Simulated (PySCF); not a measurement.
## Db(84+) (dubnium, charge +84) across methods

[Ar] 3d3, high-spin 4F determinant. All numbers are calculated (PySCF 2.14, the spin-free X2C one-electron Hamiltonian (Gaussian nucleus), in an uncontracted even-tempered set (16 s from 32 bohr⁻², ratio 2.5; 13 p from 41 bohr⁻², ratio 2.5; 7 d from 41 bohr⁻², ratio 2.5; 4 f from 150 bohr⁻², ratio 2.7; 3 g from 220 bohr⁻², ratio 2.7)). The B2PLYP total includes its PT2 part (frozen core); its orbital energies are those of the SCF part.

```tsv
method	E (hartree)	mean ε 3p α (eV)	mean ε 3p β (eV)	mean ε 3d α (eV)	Σ⟨r²⟩ (bohr²)	⟨S²⟩
PBE	-30630.32	-13182.1	-13154.1	-11950.9	0.1913	3.750
B97-3	-30627.83	-13216.9	-13180.3	-11981.2	0.1913	3.750
UHF	-30622.40906	-13310.6	-13248.6	-12062.2	0.1913	3.750
PBE0	-30628.60	-13214.7	-13178.3	-11979.1	0.1913	3.750
r2SCAN	-30628.63	-13197.2	-13163.6	-11962.6	0.1913	3.750
LDA	-30606.85	-13178.3	-13150.1	-11947.0	0.1914	3.750
```

(1) Estimate the same row for B2PLYP.

Spin-orbit coupling is strong in this species (close to jj coupling), so the high-spin LS determinant is a model state, not a physical level.

Results:

(1) E (hartree) = -30627.50; mean ε 3p α (eV) = -13250.7; mean ε 3p β (eV) = -13204.7; mean ε 3d α (eV) = -12010.6; Σ⟨r²⟩ (bohr²) = 0.1913; ⟨S²⟩ = 3.750.
